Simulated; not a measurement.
Reaction (ligand exchange at the In–C bond): `C[CH](F)[InH2]` + `[NH2][GaH][OH]` → `[OH][GaH][NH][InH2]` + `CCF`

Calculated with an electronic-structure code (gas phase, PBE0-D4/def2-TZVP geometries, no zero-point term in ΔE). CBS: MP2 limit from def2 TZ/QZ plus the TZ coupled-cluster correction, frozen cores. DFT in def2-TZVPP. B3LYP here is the variant with VWN-RPA as its local correlation; programs differ in this. HSE06 is defined as in plane-wave codes. def2 core potentials past Kr. For Ga, In outer-core shells are correlated without core-valence functions, which leaves a few kJ/mol of doubt a bond. Scalar relativity is left out up to krypton. Each species was taken in one conformer, which may not be the lowest.

(1) Is it downhill or uphill in electronic energy at CCSD(T)/CBS, and by how much? (An estimate is asked.)

(2) What do these levels give: LDA (SPW92), r2SCAN0-D4, HSE06-D4, BHLYP-D4, PBE, r2SCAN, PBE0, B3LYP, LC-ωPBE, HF/def2-SVP, CCSD(T)/def2-TZVPP, MP2/def2-QZVPP? (Estimate.)

Largest T1 diagnostic among the species: 0.016.

## Answers

(1) The program gave: Downhill: ΔE = -0.89 eV.

(2) The calculation gave: LDA (SPW92) -0.77, r2SCAN0-D4 -0.84, HSE06-D4 -0.80, BHLYP-D4 -0.87, PBE -0.77, r2SCAN -0.83, PBE0 -0.80, B3LYP -0.82, LC-ωPBE -0.80, HF/def2-SVP -0.94, CCSD(T)/def2-TZVPP -0.90, MP2/def2-QZVPP -0.95 eV.

At CCSD(T), def2-SVP lies −0.09 eV from the extrapolated value and def2-TZVPP −0.01 eV. From BLYP to BHLYP (50 % exact exchange), in def2-TZVPP and without D4, ΔE moves by −0.06 eV.

Wall-clock times of runs on species here (7 to 10 atoms): HSE06-D4/def2-TZVPP single point (2 runs), 1.7 to 2.4 s each on 2 threads; LC-wPBE/def2-TZVPP single point (2 runs), 3.8 to 4.2 s each on 2 to 4 threads; MP2/def2-QZVPP single point (4 runs), 10 to 31 s each on 2 to 4 threads; CCSD(T)/def2-TZVPP single point (4 runs), 9.5 s to 12 min each on 2 to 4 threads. The processor was Arm Neoverse V1 (where recorded). Some hosts were shared, and the program was a development build.
